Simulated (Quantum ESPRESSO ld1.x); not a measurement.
Results of a calculation; reference values are marked as such.
Po+, 83 electrons, occupied as [Xe] 4f14 5d10 6s1 6p4 (not the ground configuration).

Code: ld1.x of Quantum ESPRESSO 7.5. Model: scalar-relativistic Kohn-Sham, LDA (Slater exchange, Perdew-Zunger correlation), spin-polarised, spherical densities, point nucleus; open shells are filled with parallel spins first.

Energy parts (hartree):
part                      energy
total                 -22180.260
kinetic                25254.896
electron-nucleus      -55501.036
Hartree                 8456.735
exchange-correlation    -390.855

Orbitals (lengths in bohr, moments of r in powers of bohr):
orbital  occ.  eigenvalue (hartree)       <r^4>   <1/r>
1s up       1              -3426.09   3.135e-07   105.3
1s down     1              -3426.09   3.135e-07   105.3
2s up       1              -618.702  0.00004479   24.74
2s down     1              -618.701  0.00004479   24.74
2p up       3              -527.868  0.00003780   21.53
2p down     3              -527.867  0.00003780   21.53
3s up       1              -150.434    0.001601   9.161
3s down     1              -150.432    0.001601   9.161
3p up       3              -124.586    0.001808   8.237
3p down     3              -124.584    0.001808   8.237
3d up       5              -99.0265    0.001387   7.717
3d down     5              -99.0248    0.001387   7.717
4s up       1              -35.2489     0.03441   3.960
4s down     1              -35.2462     0.03440   3.960
4p up       3              -26.7824     0.04651   3.545
4p down     3              -26.7794     0.04650   3.545
4d up       5              -17.2394     0.06146   3.192
4d down     5              -17.2362     0.06144   3.193
4f up       7              -6.75582     0.09149   2.814
4f down     7              -6.75228     0.09139   2.815
5s up       1              -6.70596      0.7653   1.698
5s down     1              -6.69876      0.7630   1.698
5p up       3              -4.28581       1.341   1.457
5p down     3              -4.27661       1.328   1.459
5d up       5              -1.60499       4.122   1.119
5d down     5              -1.58446       3.961   1.127
6s up       1              -0.99231       29.45  0.6453
6s down     0              -0.93238       29.90  0.6483
6p up       3              -0.53578       82.76  0.4965
6p down     1              -0.47803       94.00  0.4871

The highest occupied level is 6p down at -13.008 eV. The configuration is held as typed, so some empty levels lie below it. Summed over all electrons, <r^2> = 64.10 bohr^2, which gives a Langevin (diamagnetic) susceptibility term of -50.8 x 10^-6 cm^3/mol. Spin moment in Bohr magnetons: 3. The density falls to 0.001 e/bohr^3 at r = 4.41 bohr.

Run time: the calculation behind this took 1.6 s (wall time) on one thread (processor not recorded).
